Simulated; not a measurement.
Cartesian coordinates in Å:
```
Si -0.332 -1.776 1.522
O 0.361 -0.448 0.841
C -0.212 0.231 -0.256
C 0.679 1.397 -0.620
S 0.015 2.377 -1.984
H -1.689 -1.455 2.045
H -0.469 -2.869 0.519
H 0.562 -2.196 2.624
H -1.216 0.598 -0.009
H -0.309 -0.445 -1.116
H 1.688 1.054 -0.851
H 0.751 2.084 0.226
H 0.171 1.449 -2.941
```

The species carries charge 0 and has multiplicity 1.

(1) List the r2SCAN/def2-TZVPP orbital energies in eV. (Estimate.)

## Answers

(1) The program gave: Occupied: -2409.19, -1791.49, -516.03, -274.84, -274.09, -213.60, -157.70, -157.60, -157.43, -141.88, -96.77, -96.72, -96.72, -27.02, -21.07, -18.18, -15.89, -14.20, -12.73, -11.84, -11.44, -10.73, -9.84, -9.14, -8.88, -8.48, -7.95, -7.16, -6.04. Lowest empty: -0.40, -0.01, 0.98, 1.16, 1.39, 1.70, 2.11, 2.43.
